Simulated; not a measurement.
All-electron atom: Po72+ in [Ne] 3s2.

Method: non-relativistic Kohn-Sham, LB94 model potential, spin-polarised, spherical densities, point nucleus; relativity is left out, which matters for an element this heavy; computed with a radial shooting solver on a logarithmic mesh with Libxc functionals.

Energy parts (hartree):
kinetic: 14037.3143
electron-nucleus: -28912.0557
Hartree: 995.1643
(The LB94 potential has no energy functional, so no total or exchange-correlation energy is given.)

Orbitals (lengths in bohr, moments of r in powers of bohr; <r^-3> diverges for s and p1/2; r(90%) holds 90 % of the orbital's charge):
| orbital | occ. | eigenvalue (hartree) | <r^-3> | <r^4> | r(90%) |
|---|---|---|---|---|---|
| 1s | 2 | -3302.238 | - | 4.699e-07 | 0.0320 |
| 2s | 2 | -748.1786 | - | 0.00006953 | 0.114 |
| 2p | 6 | -732.8032 | 21820 | 0.00004295 | 0.101 |
| 3s | 2 | -317.4169 | - | 0.001669 | 0.250 |

The highest occupied level is 3s at -8637.4 eV. The density falls to 0.001 e/bohr^3 at r = 0.49 bohr. The electron density at the nucleus is 4.273e+05 e/bohr^3. For comparison, the ionisation energy in NIST's Atomic Spectra Database is 9550 eV (theoretical). In exact Kohn-Sham theory the highest level is minus the ionisation energy; the functional's error, spin-orbit coupling or QED terms that a run lacks, the filling of open shells and the uncertainty of a tabulated value can all part the two. Summed over all electrons, <r^2> = 0.1105 bohr^2, which gives a Langevin (diamagnetic) susceptibility term of -0.0875 x 10^-6 cm^3/mol.

Time and hardware: the run behind this took 0.05 s on one thread (processor not recorded).
